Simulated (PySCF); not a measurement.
Match the calculated data to a structure.

* UV, first state: lowest singlet excitation: 5.18 eV (240 nm, f = 0.003) [TDDFT wB97X-D/def2-SVPD]
* Polarisability: 88.9 au [wB97X-D/def2-SVPD]
* Dipole: 1.61 D [wB97X-D/def2-SVPD]
* UV, strongest line: among the 6 lowest singlet transitions: S6 at 7.28 eV (170 nm, f = 0.637) [TDDFT wB97X-D/def2-SVPD]
* Rotational structure: rotational constants A, B, C: 3.537, 1.902, 1.257 GHz [PBE0-D3(BJ)/def2-SVP]

Electronic properties: PySCF, gas phase, density fitting. Levels stand in brackets. Geometry: PBE0-D3(BJ)/def2-SVP; no solvent, vibrations or thermal averaging.

Question: Which candidate is it?
A. `C=C(/C=C\C#N)CC`
B. `Cc1cccc(C)n1`
C. `NCC1=C[C@@H]2[C@@H]3[C@H]1[C@H]23`

Answer: B. It is `Cc1cccc(C)n1`. Numbering: `[CH3:1][c:2]1[cH:3][cH:4][cH:5][c:6]([CH3:7])[n:8]1`. Its formula, C7H9N, gives 4 degrees of unsaturation: 1 ring and 3 π bonds in the structure found (Kekulé form). The optimised geometry has point group C2v and is an asymmetric top.

The others, at the same levels:
- `NCC1=C[C@@H]2[C@@H]3[C@H]1[C@H]23` fails: its computed lowest singlet excitation is 5.65 eV (220 nm, f = 0.120) (against 5.18 eV), static isotropic polarisability is 81.7 au (against 88.9 au) and rotational constant A is 5.112 GHz (against 3.537 GHz).
- `C=C(/C=C\C#N)CC` fails: its computed static isotropic polarisability is 94.6 au (against 88.9 au), rotational constant A is 3.050 GHz (against 3.537 GHz) and smallest rotational constant is 1.153 GHz (against 1.257 GHz).

Each candidate is one conformer, not necessarily the lowest. Dipoles, sizes and rotational constants follow the conformer. The torsions of the flexible species, by atom-mapped SMILES:
- `[CH2:1]=[C:2](/[CH:3]=[CH:4]\[C:5]#[N:6])[CH2:7][CH3:8]`: C1–C2–C3–C4 175°, C1–C2–C7–C8 101°

The conformers of `NCC1=C[C@@H]2[C@@H]3[C@H]1[C@H]23` aren't listed.

Wall times with 17 atoms in the input: TDDFT wB97X-D/def2-SVPD (3 runs), 99 s to 2.9 min each; PBE0-D3(BJ)/def2-SVP geometry optimisation (3 runs), 60 s to 2.8 min each. They ran on one thread of AMD EPYC or Arm Neoverse N1 (where recorded). Each time covers all that its run computed. Some hosts were shared with other jobs, which can slow a run.
